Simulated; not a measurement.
Consider the ligand exchange at the Al–O bond: `C[SiH2][AlH][OH]` + H–F → `C[SiH2][AlH][F]` + H₂O.

Calculated with an electronic-structure code (gas phase, PBE0-D4/def2-TZVP geometries, no zero-point term in ΔE). CBS: MP2 limit from def2 TZ/QZ plus the TZ coupled-cluster correction, frozen cores. This one scheme is used for every species. Each species was taken in one conformer, which may not be the lowest.

| species | HF/def2-TZVPP energy (Eh) |
| --- | --- |
| `C[SiH2][AlH][OH]` | -647.78327 |
| H–F | -100.06520 |
| `C[SiH2][AlH][F]` | -671.80641 |
| H₂O | -76.06237 |

Q: Work out ΔE.

A: ΔE = (-671.80641) + (-76.06237) − (-647.78327) − (-100.06520) = -0.02031 Eh = -53.3 kJ/mol. CCSD(T)/CBS gives -47.5 kJ/mol.

Q: What do rigid-rotor, harmonic-oscillator terms from PBE0-D4/def2-TZVP frequencies (298.15 K, 1 bar) make of the CCSD(T)/CBS value? (An estimate is asked.)

A: the program gave: ΔZPE = +1.8 kJ/mol, ΔH = -45.6 kJ/mol, ΔS = 11 J/(mol·K), ΔG = -48.8 kJ/mol. Modes under 50 cm⁻¹ make the entropy rough.

Largest T1 diagnostic among the species: 0.012.

The D4 term adds +3.0 kJ/mol with B3LYP and +1.7 kJ/mol with PBE0; it sums over pairs of atoms, weighted by their polarisabilities, and B3LYP, whose exchange is more repulsive, gets the larger term. Leaving LDA and LC-ωPBE aside and taking each functional with its dispersion term where it has one, the values, not all of them listed here, spread over 5.4 kJ/mol, from B97M-V to revPBE-D4. LDA lies +5.5 kJ/mol from PBE without D4. In def2-TZVPP, CCSD(T) changes the Hartree–Fock value by +8.2 kJ/mol (the triples alone add +1.4 kJ/mol) and MP2 changes it by +9.6 kJ/mol.

B3LYP here is the variant with VWN-RPA as its local correlation; programs differ in this.

Wall times of runs on species here (2 to 11 atoms): revPBE-D4/def2-TZVPP single point (4 runs), 0.15 to 2.9 s each; PBE0-D4/def2-TZVPP single point (4 runs), 0.15 to 4.1 s each; PBE0-D4/def2-TZVP relaxation (4 runs), 0.76 to 29 s each; PBE0-D4/def2-TZVP vibrational analysis (4 runs), 0.8 s to 2.8 min each. They ran on 2 threads of Arm Neoverse V1 or Intel Xeon Platinum 8488C (where recorded). Some hosts were shared, and the program was a development build.
